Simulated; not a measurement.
All-electron atom: the nickel ion Ni+ in [Ar] 3d9.

Method: non-relativistic Kohn-Sham, r2SCAN, spin-polarised, spherical densities, point nucleus; open shells are filled with parallel spins first; meta-GGA in the generalised Kohn-Sham scheme; computed with a radial shooting solver on a logarithmic mesh with Libxc functionals.

Energy parts (eV):
| part | energy |
|---|---|
| total | -41034.216 |
| kinetic | 41003.886 |
| electron-nucleus | -97858.692 |
| Hartree | 17535.358 |
| exchange-correlation | -1714.768 |

Orbitals (lengths in bohr, moments of r in powers of bohr; r(max) is where P^2 peaks):
orbital  occ.  eigenvalue (eV)       <r^4>   r(max)      <r>
1s up       1        -8150.963  0.00004152  0.03615  0.05484
1s down     1        -8150.967  0.00004152  0.03615  0.05484
2s up       1        -975.0053    0.009134   0.2074   0.2479
2s down     1        -974.2947    0.009114   0.2073   0.2478
2p up       3        -849.7117    0.006691   0.1662   0.2166
2p down     3        -849.1826    0.006672   0.1661   0.2165
3s up       1        -115.2415      0.7025   0.6480   0.7530
3s down     1        -113.8427      0.7070   0.6484   0.7541
3p up       3         -76.5849      0.9655   0.6526   0.7894
3p down     3         -75.1939      0.9770   0.6531   0.7911
3d up       5         -13.5750       6.706   0.6396    1.046
3d down     4         -12.3420       7.947   0.6426    1.074

The highest occupied level is 3d down at -12.342 eV. Spin moment in Bohr magnetons: 1. The spin density at the nucleus is -0.1639 e/bohr^3 (1s 0.0034, 2s -0.5859, 3s 0.4186), a Fermi contact field of -8.59 T. The electron density at the nucleus is 1.493e+04 e/bohr^3. Virial ratio -V/T = 2.00074. The density falls to 0.001 e/bohr^3 at r = 3.34 bohr. For comparison, the ionisation energy in NIST's Atomic Spectra Database is 18.169 eV (measured). In exact Kohn-Sham theory the highest level is minus the ionisation energy, but local and semilocal functionals leave it too shallow, through self-interaction and a potential that decays too fast; potentials with the right tail come closer.

Run time: the run behind this took 0.28 s on one thread (processor not recorded).
